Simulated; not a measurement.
Problem. These are the eigenvalues of the occupied orbitals of an atom or ion with whole-number occupations (hartree). Calculated with a radial shooting solver on a logarithmic mesh with Libxc functionals: scalar-relativistic Kohn-Sham, LB94 model potential, spin-polarised, spherical densities, finite nucleus; Fermi nuclear charge, rms radius of each element as measured or else 0.836 A^(1/3) + 0.57 fm.

orbital  eigenvalue
1s down   -4017.688
1s up     -4017.686
2s up     -802.7417
2s down   -802.7268
2p up     -686.4876
2p down   -686.4767
3s up     -255.0776
3s down   -255.0635
3p up     -222.3701
3p down   -222.3566
3d up     -192.8372
3d down   -192.8076
4s up     -110.7807
4s down   -110.7127
4p up     -99.15946
4p down   -99.08795
4d up     -87.61102
4d down   -87.54404

Which element is it, and in what charge state? The configuration may be excited. Open shells, if any, are filled with parallel spins first.

Solution. Z = 89, actinium, charge +44: Ac44+ in [Kr] 4d9. The list shows which subshells hold electrons but not how many an open one holds; the 1s level, -4017.7 hartree, gives Z - s = 89.6 by -(Z - s)^2/2, which with screening and relativity narrows Z to a few neighbours, and the depths of the outer levels then fix element, charge and occupations together.

Time and hardware: the run behind this needed 0.21 s of wall time on one thread (processor not recorded).
